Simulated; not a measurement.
SiF2Me2 (C2H6F2Si). Total charge 0; singlet. Geometry PBE0-D4/def2-SVP, basis def2-TZVP.

```xyz
11

Si    0.4811    0.4005    0.1723
F     0.4955    1.4384    1.4195
F     1.9217    0.5738   -0.5541
C    -0.8459    0.9094   -1.0107
H    -1.8405    0.8269   -0.5462
H    -0.8349    0.2747   -1.9101
H    -0.7017    1.9536   -1.3271
C     0.3509   -1.3215    0.8335
H     0.3583   -2.0588    0.0161
H    -0.5808   -1.4535    1.4047
H     1.1965   -1.5435    1.5021
```

| run | HOMO (eV) | LUMO (eV) |
| --- | --- | --- |
| A | -8.47 | 1.12 |
| B | -11.46 | 2.71 |
| C | -7.52 | 0.06 |
| D | -8.83 | 0.52 |
| E | -7.94 | 0.90 |
| F | -10.48 | 1.61 |

B3LYP takes the VWN-RPA correlation.

Problem. The runs used B3LYP, BLYP, CAM-B3LYP, r2SCAN, r2SCANh, ωB97X-V. Estimate which is which.

Solution. A r2SCANh (10 % exact exchange); B ωB97X-V (range-separated); C BLYP (0 % exact exchange); D B3LYP (20 % exact exchange); E r2SCAN (0 % exact exchange); F CAM-B3LYP (range-separated). Exact exchange lowers occupied and raises empty levels; among semilocal functionals meta-GGAs tend to open the gap a little, and such runs are hard to tell apart. The gap grows from 7.58 eV (BLYP) to 14.17 eV (ωB97X-V).

Time and hardware: 6 timed runs behind this (inputs of 11 atoms) took 4.3 to 11 s of wall time each (median 5.5 s), on 4 threads of Intel Xeon at 2.5 GHz. For example: wB97X-V/def2-TZVP single point, 11 s. Launch command: `dft run in.yaml --threads 4 --pin off --events-out ev --progress --plain --max-ram 3916MiB`. The hosts were shared, so the times are rough. The program was a development build.
